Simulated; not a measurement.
Reactions of C2H9NSi2 (`C=C[SiH2]N[SiH3]`).

Isolated molecules relaxed with PBE0-D4/def2-TZVP; ΔE leaves out vibrations. CCSD(T)/CBS adds triple-zeta CCSD(T) − MP2 to the extrapolated MP2 energy (def2 sets, frozen cores). This one scheme is used for every species. DFT in def2-TZVPP. B3LYP here is the variant with VWN-RPA as its local correlation; programs differ in this. def2 core potentials past Kr. For Br, Sn outer-core shells are correlated without core-valence functions, which leaves a few kJ/mol of doubt a bond. Scalar relativity is left out up to krypton. One conformer a species, not always the lowest. Close contacts that the SMILES don't draw, and that count in the energies: H···Si 1.65 Å in `C[Si]1(N)C[SiH2]1`.

| reaction | CCSD(T)/CBS(def2) (kJ/mol) |
| --- | --- |
| `C=C[SiH2]N[SiH3]` → `N=CC[SiH2][SiH3]` | 144 |
| `C=C[SiH2]N[SiH3]` + `C=CC[SiH](F)F` → `C=C[SiH2][SiH](F)F` + `C=CCN[SiH3]` | 159 |
| `C=C[SiH2]N[SiH3]` + `CN[SiH3]` → `C=CN(C)[SiH3]` + `[SiH3]N[SiH3]` | 29 |
| `C=C[SiH2]N[SiH3]` + `[F][SnH2][F]` → `[F][SnH]([F])[SiH3]` + `C=C[SiH2]N` | 22 |
| `C=C[SiH2]N[SiH3]` + H₂ → `[SiH3]N[SiH3]` + `C=C` | ? |
| `C=C[SiH2]N[SiH3]` → `C[Si]1(N)C[SiH2]1` | 56 |
| `C=C[SiH2]N[SiH3]` + `O[SiH3]` → `C=C[SiH2]O[SiH3]` + `N[SiH3]` | -49 |
| `C=C[SiH2]N[SiH3]` + `F[Si](F)(Cl)Br` → `[SiH3]N[SiH2]Br` + `C=C[Si](F)(F)Cl` | ? |
| `C=C[SiH2]N[SiH3]` + `O[SiH3]` → `[SiH3]N[SiH2]O[SiH3]` + `C=C` | -123 |
| `C=C[SiH2]N[SiH3]` → `NC1C[SiH2][SiH2]1` | ? |

Task: Fill in the missing values. (Best estimate.)

Result: the program gave: `C=C[SiH2]N[SiH3]` + H₂ → `[SiH3]N[SiH3]` + `C=C`: -10.9 kJ/mol; `C=C[SiH2]N[SiH3]` + `F[Si](F)(Cl)Br` → `[SiH3]N[SiH2]Br` + `C=C[Si](F)(F)Cl`: -30.0 kJ/mol; `C=C[SiH2]N[SiH3]` → `NC1C[SiH2][SiH2]1`: +150.0 kJ/mol.

Largest T1 diagnostic: 0.014, for `[F][SnH]([F])[SiH3]`.

Wall times of runs on species here (2 to 14 atoms): PBE0-D4/def2-TZVPP single point (22 runs), 0.05 to 6.5 s each on 2 to 4 threads, plus one NVIDIA H100 GPU for 2 of the runs; PBE0-D4/def2-TZVP vibrational analysis (18 runs), 0.15 s to 5.9 min each on 2 to 4 threads. They ran on various AMD EPYC, Arm Neoverse and Intel Xeon processors (where recorded). Some hosts and some GPUs were shared, and the program was a development build.
